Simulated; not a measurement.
The gradient vanishes at this geometry of [SnH2(NH2)]+ (point group C2v).

```xyz
6

Sn    -0.9280     0.0000     0.0000
H     -1.6216     0.0000     1.5417
H     -1.6216     0.0000    -1.5417
N      1.0176     0.0000     0.0000
H      1.5768     0.0000     0.8517
H      1.5768     0.0000    -0.8517
```
Charge +1, spin multiplicity 1.

**Question.** Minimum or saddle, according to PBE/def2-TZVP with def2 ECPs, restricted?

**Answer.** Minimum. Modes (cm⁻¹): 347, 401, 553, 570, 590, 708, 780, 1509, 1944, 2005, 3459, 3569.
